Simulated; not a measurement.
Geometry (Å), basis def2-SVPD:
```xyz
2

Bi     0.00000     0.00000    -0.19967
F      0.00000     0.00000     1.84144
```

Output of a run of the program:

```
Functional definition: HF
integrals: 0.04 GiB planned
628 factors; integrals over basis functions are off by at most 2.9e-4 eV
mean field: 0.13 GiB planned
mean field evaluation 1: about -8513.9616 eV, gradient 2.0e1 eV
mean field evaluation 2: about -8513.9683 eV, gradient 2.0e1 eV
mean field evaluation 4: about -8515.6728 eV, gradient 1.8e0 eV
mean field evaluation 8: about -8515.7247 eV, gradient 1.6e-1 eV
mean field evaluation 16: about -8515.7034 eV, gradient 8.3e-1 eV
mean field evaluation 32: about -8509.4672 eV, gradient 2.7e-3 eV
mean field evaluation 64: about -8508.1234 eV, gradient 2.3e-2 eV
mean field evaluation 96: about -8512.8609 eV, gradient 6.9e-1 eV
mean field -8515.72548454 eV, -312.9471393908 hartree, gradient 5.5e-6 eV, S^2 2.011144; 1 other end points of the search recorded, 0 dependent functions left out
determinant -8515.72548454 eV, -312.9471393908 hartree, with singles and doubles -8522.94368919 eV, -313.2124035190 hartree
determinant -8512.87155732 eV, -312.8422594999 hartree, with singles and doubles -8520.24990309 eV, -313.1134087058 hartree
10 core orbitals not correlated, not the lowest: weight in the atoms' cores, before any rotation towards them, 0.834 or more for the frozen orbitals, at most 0.162 for the correlated occupied ones
reference -8515.72548454 eV, -312.9471393908 hartree; 7, 5 occupied and 38, 40 virtual orbitals, 628 factors
densities: 0.18 GiB planned
second order -7.02324708 eV of doubles, -0.00000000 eV of singles
coupled cluster: 0.15 GiB planned
cycle   1  -7.21869927 eV  change   -4.9e-4 eV  update   8.9e-4
cycle   2  -7.21874158 eV  change   -4.2e-5 eV  update   5.3e-4
cycle   3  -7.21851315 eV  change    2.3e-4 eV  update   3.2e-4
cycle   4  -7.21874225 eV  change   -2.3e-4 eV  update   5.7e-5
cycle   5  -7.21879419 eV  change   -5.2e-5 eV  update   2.9e-5
cycle   6  -7.21879092 eV  change    3.3e-6 eV  update   8.8e-6
cycle   7  -7.21879161 eV  change   -6.9e-7 eV  update   4.4e-6
cycle   8  -7.21878887 eV  change    2.7e-6 eV  update   1.3e-6
perturbative correction -0.18783413 eV, -0.0069027769 hartree
the calculation of the forces begins
Total energy: -8523.13210754 eV, -313.2193277655 hartree
Atom 0 at    -0.000000    -0.000000    -0.199674 Å, force     0.000000    -0.000000    -0.884369 eV/Å
Atom 1 at     0.000000     0.000000     1.841440 Å, force    -0.000000     0.000000     0.884369 eV/Å
Dipole moment:    -0.000000    -0.000000    -0.719840 e Å
```

Question: Write an input that produces this run.

Answer: One answer among several that fit: 
Input:
```yaml
crystal:
  periodic: [false, false, false]
  atoms:
    - {symbol: Bi, position_ang: [-0.00000000, -0.00000000, -0.19967426]}
    - {symbol: F, position_ang: [0.00000000, 0.00000000, 1.84144041]}
basis:
  gaussian:
    orbitals: def2-SVPD
magnetization: {spin_polarized: true, initial_magnetization: 2}
correlation: {method: ccsd_t, electrons: outside_noble_gas}
output: {forces: true}
```
